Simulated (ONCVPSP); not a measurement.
**Building the ONCV potential for No (revPBE, fully relativistic).**

Input for ONCVPSP 4.0.1:

```
# ATOM AND REFERENCE CONFIGURATION
# atsym  z   nc   nv     iexc    psfile
  No 102.00   13    5  -102130      upf
#
#   n    l    f
    1    0    2.00
    2    0    2.00
    2    1    6.00
    3    0    2.00
    3    1    6.00
    3    2   10.00
    4    0    2.00
    4    1    6.00
    4    2   10.00
    4    3   14.00
    5    0    2.00
    5    1    6.00
    5    2   10.00
    5    3   14.00
    6    0    2.00
    6    1    6.00
    6    2    0.50
    7    0    1.50
#
# PSEUDOPOTENTIAL AND OPTIMIZATION
# lmax
    3
#
#   l,   rc,      ep,       ncon, nbas, qcut
    0    0.60    0.00    4    8   15.50
    1    1.90    0.00    4    9    5.60
    2    4.00    0.00    4    9    4.40
    3    0.90    0.00    4    9   11.90
#
# LOCAL POTENTIAL
# lloc, lpopt,  rc(5),   dvloc0
    4    3    0.55    3.00
#
# VANDERBILT-KLEINMAN-BYLANDER PROJECTORs
# l, nproj, debl
    0    2    3.60
    1    2    0.40
    2    2    2.70
    3    2    3.30
#
# MODEL CORE CHARGE
# icmod, fcfact, rcfact
    1    0.35    0.00
#
# LOG DERIVATIVE ANALYSIS
# epsh1, epsh2, depsh
   -4.00    5.00    0.02
#
# OUTPUT GRID
# rlmax, drl
    6.00    0.01
#
# TEST CONFIGURATIONS
# ncnf
    4
# nvcnf
#   n    l    f
    5
    5    3   14.00
    6    0    2.00
    6    1    6.00
    6    2    0.00
    7    0    2.00
#
    5
    5    3   14.00
    6    0    2.00
    6    1    6.00
    6    2    0.00
    7    0    1.00
#
    5
    5    3   14.00
    6    0    2.00
    6    1    6.00
    6    2    0.00
    7    0    0.00
#
    5
    5    3   12.00
    6    0    2.00
    6    1    6.00
    6    2    0.00
    7    0    0.00
#
```

Command:

```bash
oncvpspr.x < No.dat > No.out
```

The program printed (shortened: citation, most of the input echo, consistency checks and plot data are left out):

```
ONCVPSP  (Optimized Norm-Conservinng Vanderbilt PSeudopotential)
relativistic version 4.0.1

#   n    l    f        energy (Ha)
    1    0    2.00    -5.5124982D+03
    2    0    2.00    -1.0722388D+03
    2    1    6.00    -7.9745645D+02    -1.0363128D+03
    3    0    2.00    -2.7903719D+02
    3    1    6.00    -2.0637107D+02    -2.6289339D+02
    3    2   10.00    -1.7160910D+02    -1.8226456D+02
    4    0    2.00    -7.5052245D+01
    4    1    6.00    -5.2119919D+01    -6.7600323D+01
    4    2   10.00    -3.8036815D+01    -4.0744318D+01
    4    3   14.00    -2.2285884D+01    -2.3046860D+01
    5    0    2.00    -1.7319207D+01
    5    1    6.00    -1.0152252D+01    -1.4224542D+01
    5    2   10.00    -5.1276751D+00    -5.7233049D+00
    5    3   14.00    -1.7866081D-01    -2.6423041D-01
    6    0    2.00    -2.3464352D+00
    6    1    6.00    -8.2242486D-01    -1.4283609D+00
    6    2    0.50    -1.3924418D-02    -2.5668508D-02
    7    0    1.50    -1.5882962D-01

Reference configufation results
  iterations    41
  all-electron total energy (Ha)   -3.68127172D+04

Begin loop to  construct optimized pseudo wave functions
and semi-local pseudopoentials for all angular momenta

Calculating optimized projector #   1

 for l=   0

    Fraction of norm inside rc  0.083336
    Optimizing pswf for qcut=  15.51 a_B^-1,  ecut= 120.26 Ha
    Residual kinetic energy error=  1.01D-03 Ha
 ERROR pspot:  first pseudo wave function has node,          program will stop
 ERROR pspot: try changing psp parameters for this l
```

The run stopped because the optimised pseudo-wave of the first projector has a node, so the radial equation cannot be inverted for a potential.

The run took about 0.64 s on one core of a shared server CPU.
